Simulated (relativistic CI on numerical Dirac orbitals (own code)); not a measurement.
## Inner-shell lines of Th69+

Computed by Dirac-Coulomb-Breit CI, KLI orbitals optimised for each configuration, model QED, valence Slater integrals scaled by 0.9 (own radial code, finite nucleus).

CI space (outside the closed core 1s2 2s2 3s2 3p6): 2p⁶3d³, 2p⁵3d⁴, 2p⁵3d³4s. Levels of other configurations are missing.

The table holds the strongest lines. The upper levels have an inner-shell vacancy. Auger decay, open to those above the ionisation limit, is not computed, and radiative decays to configurations outside the model are missing too. Absolute energies can be off by a few tenths of a per cent, and at this charge the scaling can make term splittings too narrow, so close lines can change order. LS names give the leading component, which can be well under half, for lower levels too. Brackets number the levels in order of energy.

```
 E (eV)                 Upper               Lower   A (s⁻¹)  gA (s⁻¹)
13443.2   2p⁵3d⁴ ⁴F°9/2 [131]   2p⁶3d³ ²G9/2 [17]  3.41e+15  3.41e+16
13446.4    2p⁵3d⁴ ²F°5/2 [34]    2p⁶3d³ ²D3/2 [1]  5.13e+15  3.08e+16
13450.1  2p⁵3d⁴ ²H°11/2 [111]  2p⁶3d³ ²H11/2 [11]  4.55e+15  5.47e+16
13451.0    2p⁵3d⁴ ²D°3/2 [35]    2p⁶3d³ ²D3/2 [1]  5.53e+15  2.21e+16
13452.3    2p⁵3d⁴ ²G°7/2 [71]    2p⁶3d³ ²H9/2 [4]  3.04e+15  2.43e+16
13452.3    2p⁵3d⁴ ²G°7/2 [73]    2p⁶3d³ ²G7/2 [5]  4.69e+15  3.75e+16
13453.4   2p⁵3d⁴ ²H°9/2 [108]    2p⁶3d³ ⁴F9/2 [9]  4.45e+15  4.45e+16
13453.5    2p⁵3d⁴ ²D°5/2 [82]    2p⁶3d³ ²D5/2 [7]  5.78e+15  3.47e+16
13454.0    2p⁵3d⁴ ²F°5/2 [76]    2p⁶3d³ ²G7/2 [5]  4.30e+15  2.58e+16
13455.6    2p⁵3d⁴ ²H°9/2 [75]    2p⁶3d³ ²H9/2 [4]  5.21e+15  5.21e+16
13464.3   2p⁵3d⁴ ²D°5/2 [124]   2p⁶3d³ ²F7/2 [14]  4.17e+15  2.50e+16
13466.3   2p⁵3d⁴ ²G°9/2 [121]  2p⁶3d³ ²H11/2 [11]  5.36e+15  5.36e+16
13470.7   2p⁵3d⁴ ²F°7/2 [133]   2p⁶3d³ ²G9/2 [17]  5.70e+15  4.56e+16
16683.7  2p⁵3d⁴ ²H°11/2 [283]  2p⁶3d³ ²H11/2 [11]  3.84e+15  4.60e+16
16689.0   2p⁵3d⁴ ⁴F°9/2 [320]   2p⁶3d³ ²G9/2 [17]  2.92e+15  2.92e+16
16690.0   2p⁵3d⁴ ²G°7/2 [281]    2p⁶3d³ ⁴F9/2 [9]  3.12e+15  2.49e+16
16691.4   2p⁵3d⁴ ²F°7/2 [233]    2p⁶3d³ ²H9/2 [4]  3.93e+15  3.14e+16
16692.3  2p⁵3d⁴ ²H°11/2 [321]   2p⁶3d³ ²G9/2 [17]  3.47e+15  4.17e+16
16695.0   2p⁵3d⁴ ²F°7/2 [331]   2p⁶3d³ ²D5/2 [19]  3.23e+15  2.58e+16
16703.9   2p⁵3d⁴ ²G°9/2 [297]  2p⁶3d³ ²H11/2 [11]  2.27e+15  2.27e+16
```

The run behind this took 0.92 s (wall time) on one thread (processor not recorded).
